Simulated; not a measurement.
# Ligand exchange: C3H6I2 + Ti(CH3)F3 → C2H3FI2 + Ti(CH3)2F2

Species: C3H6I2 (1,2-diiodopropane) `CC(I)CI`, singlet; Ti(CH3)F3, singlet; C2H3FI2 `FC(I)CI`, singlet; Ti(CH3)2F2, singlet. The partners trade CH3 for F: C–CH3 and Ti–F bonds give way to C–F and Ti–CH3.

Shapes, held fixed at every level: PBE0-D4/def2-TZVP. Flexible molecules stand in one conformer, not always the lowest. Programs: an electronic-structure code. The zero-point and thermal change to 298 K, harmonic and unscaled (PBE0-D4/def2-TZVP), is -8.8 kJ/mol.

| level | kind | ΔH(298 K) (kJ/mol) | less CCSD(T)/def2-TZVPP |
| --- | --- | --- | --- |
| HF/def2-SVP | Hartree–Fock | +246.2 | -9.1 |
| HF/def2-TZVPP | Hartree–Fock | +246.0 | -9.3 |
| wB97M-V/def2-TZVPP | range-separated hybrid | +245.6 | -9.7 |
| B2PLYP/def2-TZVPP | double hybrid | +252.3 | -3.0 |
| MP2/def2-SVP | perturbation theory | +282.8 | +27.5 |
| CCSD(T)/def2-SVP | coupled cluster or CI | +268.9 | +13.6 |
| CCSD/def2-SVP | coupled cluster or CI | +265.1 | +9.8 |
| CCSD(T)/def2-TZVPP | coupled cluster or CI | +255.3 | 0.0 |

The highest level, CCSD(T)/def2-TZVPP, gives ΔH(298 K) = +255.3 kJ/mol; the levels span +245.6 to +282.8. The column of differences is taken from that level and isn't an error. No measured value is set beside it here. For atoms past krypton def2 sets carry core potentials with scalar relativity. Outer-core shells of I, Ti are correlated, in sets that cover them unevenly.

Run times: 20 timed runs behind this (inputs of 8 to 11 atoms) took 2.8 s to 7.5 min of wall time each (median 14 s), on 2 to 4 threads of various AMD EPYC, Arm Neoverse and Intel Xeon processors (where recorded), plus one NVIDIA H100 GPU for 5 of the runs. Some hosts and some GPUs were shared with other jobs. The program was a development build.
